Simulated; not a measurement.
Reaction (hydrogenolysis of a C–Ge bond): `[SH][GeH2][CH](Cl)Cl` + H₂ → `ClCCl` + `[SH][GeH3]`

Isolated molecules relaxed with PBE0-D4/def2-TZVP; ΔE leaves out vibrations. CBS: MP2 limit from def2 TZ/QZ plus the TZ coupled-cluster correction, frozen cores. This one scheme is used for every species. DFT in def2-TZVPP. For Ge outer-core shells are correlated without core-valence functions, which leaves a few kJ/mol of doubt a bond. Scalar relativity is left out up to krypton. Each species was taken in one conformer, which may not be the lowest.

```json
{"level": "PBE-D4", "ΔE (kcal/mol)": "-7.6"}
{"level": "r2SCAN", "ΔE (kcal/mol)": "-9.1"}
{"level": "PBE0", "ΔE (kcal/mol)": "-11.7"}
{"level": "HF/def2-TZVPP", "ΔE (kcal/mol)": "-17.8"}
{"level": "HF/def2-QZVPP", "ΔE (kcal/mol)": "-18.2"}
{"level": "MP2/def2-QZVPP", "ΔE (kcal/mol)": "-5.2"}
{"level": "HF/CBS(def2)", "ΔE (kcal/mol)": "-18.2"}
{"level": "MP2/CBS(def2)", "ΔE (kcal/mol)": "-4.7"}
```

Problem. What does CCSD(T)/CBS give? (An estimate is asked.)

Solution. Computed: -7.3 kcal/mol. The listed levels differ from it by -0.3, -1.8, -4.4, -10.5, -10.9, 2.1, -10.9, 2.6 kcal/mol.

Largest T1 diagnostic among the species: 0.011.

In def2-TZVPP, CCSD(T) changes the Hartree–Fock value by +9.6 kcal/mol (the triples alone add +1.9 kcal/mol) and MP2 changes it by +12.3 kcal/mol. From PBE to PBE0 (25 % exact exchange), in def2-TZVPP and without D4, ΔE moves by −1.2 kcal/mol. The D4 term adds +4.6 kcal/mol with B3LYP and +2.6 kcal/mol with PBE0; it sums over pairs of atoms, weighted by their polarisabilities, and B3LYP, whose exchange is more repulsive, gets the larger term.

B3LYP here is the variant with VWN-RPA as its local correlation; programs differ in this.

CCSD(T)/CBS has its own doubt, a few kJ/mol and more with outer-core shells, so smaller differences from it don't rank the levels.

Wall-clock times of runs on species here (2 to 9 atoms): PBE-D4/def2-TZVPP single point (4 runs), 0.1 to 3.7 s each; PBE0-D4/def2-TZVPP single point (4 runs), 0.05 to 6 s each; CCSD(T)/def2-TZVPP single point (4 runs), 0.1 s to 5.6 min each; PBE0-D4/def2-TZVP vibrational analysis (3 runs), 0.15 to 33 s each; CCSD(T)/def2-QZVPP single point (2 runs), 0.15 to 24 s each; MP2/def2-QZVPP single point (2 runs), 7.5 to 35 s each. They ran on 2 to 4 threads of Arm Neoverse N1 or Arm Neoverse V1 (where recorded). Some hosts were shared with other jobs. The program was a development build.
